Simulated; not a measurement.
Results of a calculation; reference values are marked as such.
Lu4+, configuration [Xe] 4f13.

Level of theory: scalar-relativistic Kohn-Sham, PBE, spin-polarised, spherical densities, point nucleus; open shells are filled with parallel spins first (spin-orbit coupling, left out, can overturn this in heavy ions) (a radial shooting solver on a logarithmic mesh with Libxc functionals).

Energy parts (hartree):
total: -14560.1437
kinetic: 15912.5451
electron-nucleus: -35763.9097
Hartree: 5589.8063
exchange-correlation: -298.5854

Orbitals (lengths in bohr, moments of r in powers of bohr; <r^-3> diverges for s and p1/2; r(max) is where P^2 peaks):
| orbital | occ. | eigenvalue (hartree) | r(max) | <1/r> | <r^2> | <r^-3> |
|---|---|---|---|---|---|---|
| 1s down | 1 | -2326.055 | 0.01213 | 82.24 | 0.0005119 | - |
| 1s up | 1 | -2326.055 | 0.01213 | 82.24 | 0.0005119 | - |
| 2s up | 1 | -397.4501 | 0.06930 | 19.19 | 0.007918 | - |
| 2s down | 1 | -397.4496 | 0.06930 | 19.19 | 0.007918 | - |
| 2p up | 3 | -349.8325 | 0.05660 | 17.55 | 0.006495 | 16860 |
| 2p down | 3 | -349.8321 | 0.05660 | 17.55 | 0.006495 | 16860 |
| 3s up | 1 | -91.50236 | 0.1957 | 7.092 | 0.05168 | - |
| 3s down | 1 | -91.48367 | 0.1957 | 7.093 | 0.05166 | - |
| 3p up | 3 | -77.21590 | 0.1931 | 6.588 | 0.05226 | 3698 |
| 3p down | 3 | -77.19715 | 0.1931 | 6.589 | 0.05225 | 3699 |
| 3d up | 5 | -60.07382 | 0.1574 | 6.236 | 0.04345 | 483.3 |
| 3d down | 5 | -60.05956 | 0.1574 | 6.237 | 0.04343 | 483.5 |
| 4s up | 1 | -19.68307 | 0.4459 | 3.004 | 0.2574 | - |
| 4s down | 1 | -19.64631 | 0.4459 | 3.003 | 0.2574 | - |
| 4p up | 3 | -14.98986 | 0.4669 | 2.739 | 0.2925 | 846.2 |
| 4p down | 3 | -14.95394 | 0.4669 | 2.738 | 0.2926 | 845.7 |
| 4d up | 5 | -8.87022 | 0.4803 | 2.428 | 0.3453 | 93.71 |
| 4d down | 5 | -8.83510 | 0.4803 | 2.427 | 0.3456 | 93.63 |
| 5s up | 1 | -3.89155 | 1.031 | 1.164 | 1.462 | - |
| 5s down | 1 | -3.87604 | 1.032 | 1.161 | 1.468 | - |
| 5p up | 3 | -2.74908 | 1.168 | 0.9875 | 1.970 | 119.9 |
| 5p down | 3 | -2.73795 | 1.170 | 0.9848 | 1.979 | 119.0 |
| 4f up | 7 | -2.13096 | 0.4652 | 1.887 | 0.5918 | 14.69 |
| 4f down | 6 | -2.09872 | 0.4656 | 1.882 | 0.5982 | 14.62 |

The highest occupied level is 4f down at -57.109 eV. The density falls to 0.001 e/bohr^3 at r = 2.90 bohr. Spin moment in Bohr magnetons: 1. Summed over all electrons, <r^2> = 29.14 bohr^2, which gives a Langevin (diamagnetic) susceptibility term of -23.1 x 10^-6 cm^3/mol.

The run behind this needed 0.31 s of wall time on one thread (processor not recorded).
